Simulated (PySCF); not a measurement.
**Telling isomers of C4H5F3O2Si apart by NMR**

Computed data (PySCF 2.14): PBE0/pcSseg-1 with gauge-including orbitals, GFN2-xTB geometry. Single conformer, non-relativistic, rapidly exchanging positions averaged, in vacuum.

Referencing at the same level of theory: ¹H (31.72 ppm) and ¹³C (186.93 ppm) vs TMS. Splittings of carbon signals by F and P are missing where no couplings were computed. Where no couplings were computed, multiplicities follow the n + 1 count of equivalent neighbours, and m marks all less simple cases (inequivalent or close neighbours, rings, F or P nearby). Shifts are as computed. Against solution values, carbons near 30 ppm lie about +3 ppm off and those near 130 ppm about +5 ppm. Of 1313 compounds with measured shifts, 239 miss one by over three times the rms of a fit or turn the order of signals round; such compounds aren't used in these exercises.

(1) Tabulate the signals of `O=C/C(=C/C(F)(F)F)O[SiH3]`, `O=CO/C([SiH3])=C\C(F)(F)F`, `O=CO[SiH2]CC(F)=C(F)F`, `O=C[SiH2]CC(=O)C(F)(F)F` and their relative energies.

(2) What is the quickest way to tell O=CO[SiH2]CC(F)=C(F)F from O=C[SiH2]CC(=O)C(F)(F)F?

(3) What is the quickest way to tell O=CO/C([SiH3])=C\C(F)(F)F from O=CO[SiH2]CC(F)=C(F)F?

(4) What is the quickest way to tell O=C/C(=C/C(F)(F)F)O[SiH3] from O=CO/C([SiH3])=C\C(F)(F)F?

Answers

(1) 
```json
{"SMILES": "O=C/C(=C/C(F)(F)F)O[SiH3]", "carbon types": "2×C 2×CH", "δC": "190.5, 158.1, 132.7, 115.5", "δH": "9.93 (s, 1H), 6.29 (m, 1H), 5.40 (s, 3H)", "E rel. (kcal/mol)": "8.2"}
{"SMILES": "O=CO/C([SiH3])=C\\C(F)(F)F", "carbon types": "2×C 2×CH", "δC": "166.3, 165.3, 131.1, 126.2", "δH": "8.17 (s, 1H), 6.02 (m, 1H), 4.61 (s, 3H)", "E rel. (kcal/mol)": "14.1"}
{"SMILES": "O=CO[SiH2]CC(F)=C(F)F", "carbon types": "2×C 1×CH 1×CH2", "δC": "166.4, 165.3, 135.2, 15.9", "δH": "8.06 (s, 1H), 5.23 (t, 2H), 2.28 (m, 2H)", "E rel. (kcal/mol)": "0.0"}
{"SMILES": "O=C[SiH2]CC(=O)C(F)(F)F", "carbon types": "2×C 1×CH 1×CH2", "δC": "242.9, 198.3, 126.2, 27.9", "δH": "12.21 (t, 1H), 4.22 (m, 2H), 2.96 (t, 2H)", "E rel. (kcal/mol)": "17.4"}
```

Energies are electronic energies at PBE0/pcSseg-1 on these geometries, without zero-point or thermal terms, each for the one conformer computed, which needn't be the lowest.

(2) Both give the same number of carbon signals, with the same numbers of each carbon type, so the positions decide. The first has a carbonyl carbon (CH) at 165.3 ppm, the second a carbonyl carbon (CH) at 242.9 ppm. Their most deshielded carbons lie at 166.4 and 242.9 ppm. In the proton spectra the most deshielded non-exchanging signals are 8.06 (s, 1H) and 12.21 (t, 1H).

(3) Both give the same number of carbon signals, but DEPT or the intensities differ. The first has a β carbon of an enol-ether or enamine type C=C (CH) at 126.2 ppm, the second an allylic sp3 CH2 bonded to Si at 15.9 ppm. Their most deshielded carbons lie at 166.3 and 166.4 ppm.

(4) Both give the same number of carbon signals, with the same numbers of each carbon type, so the positions decide. The first has an aldehyde carbonyl carbon (CH) at 190.5 ppm, the second an ester carbonyl carbon (CH) at 166.3 ppm. In the proton spectra the most deshielded non-exchanging signals are 9.93 (s, 1H) and 8.17 (s, 1H).

Timing: 4 timed runs behind this (PBE0/pcSseg-1 NMR shielding; inputs of 15 atoms) needed 63 s to 2.4 min of wall time each, on one thread of Arm Neoverse N1 or Intel Xeon at 2.5 GHz. The hosts were shared with other jobs.
